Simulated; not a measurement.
**Redistribution: CH2Cl2 + C3H7I → CHCl2I + C3H8**

Species: CH2Cl2 (dichloromethane) `ClCCl`, singlet; C3H7I (2-iodopropane) `CC(C)I`, singlet; CHCl2I (dichloroiodomethane) `ClC(Cl)I`, singlet; C3H8 (propane) `CCC`, singlet. The partners trade H for I; both sit on C, so the bond types are kept.

Shapes, held fixed at every level: PBE0-D4/def2-TZVP. Programs: an electronic-structure code. The zero-point and thermal change to 298 K, harmonic and unscaled (PBE0-D4/def2-TZVP), is -1.5 kJ/mol.

```tsv
level	kind	ΔH(298 K) (kJ/mol)	less CCSD(T)/def2-TZVPP
HF/def2-TZVPP	Hartree–Fock	+47.3	+8.6
PBE-D4/def2-TZVPP	GGA	+29.6	-9.1
BHLYP-D4/def2-TZVPP	global hybrid	+38.2	-0.5
wB97M-V/def2-TZVPP	range-separated hybrid	+35.5	-3.2
wB97X-V/def2-TZVPP	range-separated hybrid	+36.1	-2.6
B2PLYP/def2-TZVPP	double hybrid	+35.0	-3.7
CCSD(T)/def2-TZVPP	coupled cluster or CI	+38.7	0.0
```

The highest level, CCSD(T)/def2-TZVPP, gives ΔH(298 K) = +38.7 kJ/mol; the levels span +29.6 to +47.3. The column of differences is taken from that level and isn't an error. No measured value is set beside it here. For atoms past krypton def2 sets carry core potentials with scalar relativity. Outer-core shells of I are correlated, in sets that cover them unevenly.

Cost: 28 timed runs behind this (inputs of 5 to 11 atoms) took 1.3 s to 2.6 min of wall time each (median 5.5 s), on 2 to 4 threads of Arm Neoverse N1 or Arm Neoverse V2 (where recorded). Some hosts were shared, so the times are rough. The program was a development build.
